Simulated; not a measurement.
C$_{2}$H$_{9}$GaN (SMILES [CH3][Ga+]([CH3])<-[NH3]), charge +1, singlet, geometry from GFN2-xTB (such geometries of metal compounds can be far from the true shape).

Here is a job for the program.
Input:
```yaml
crystal:
  periodic: [false, false, false]
  atoms:
    - {symbol: Ga, position_ang: [0.01230320, 0.27085287, 0.07317890]}
    - {symbol: C, position_ang: [1.56217051, 0.91239822, -1.08138031]}
    - {symbol: H, position_ang: [2.48093940, 0.40995923, -0.76770611]}
    - {symbol: H, position_ang: [1.69143509, 1.99225895, -0.97680614]}
    - {symbol: H, position_ang: [1.35524775, 0.67334755, -2.12801519]}
    - {symbol: C, position_ang: [-1.51190352, 0.36240503, 1.42058717]}
    - {symbol: H, position_ang: [-2.42862361, -0.00827270, 0.95410195]}
    - {symbol: H, position_ang: [-1.66612628, 1.39262866, 1.75006911]}
    - {symbol: H, position_ang: [-1.26863868, -0.25754025, 2.28741157]}
    - {symbol: N, position_ang: [-0.07882585, -1.91227677, -0.51159490]}
    - {symbol: H, position_ang: [-0.77979814, -2.08684462, -1.23480529]}
    - {symbol: H, position_ang: [-0.32440056, -2.51666217, 0.27535179]}
    - {symbol: H, position_ang: [0.80874464, -2.25819564, -0.88222419]}
basis:
  gaussian:
    orbitals: aug-pcseg-1.json
hamiltonian:
  xc: cam_b3lyp
total_charge: 1
```
The basis file holds aug-pcseg-1 in the JSON format of the Basis Set Exchange.

Problem. Give the total energy at the level CAM-B3LYP/aug-pcseg-1 run with an electronic-structure code.

Solution. -2060.8386 Eh

Problem. Predict the number of basis functions from CAM-B3LYP/aug-pcseg-1.

Solution. 186

Problem. Roughly what does it cost on one core?

Solution. very roughly 12 core-seconds.
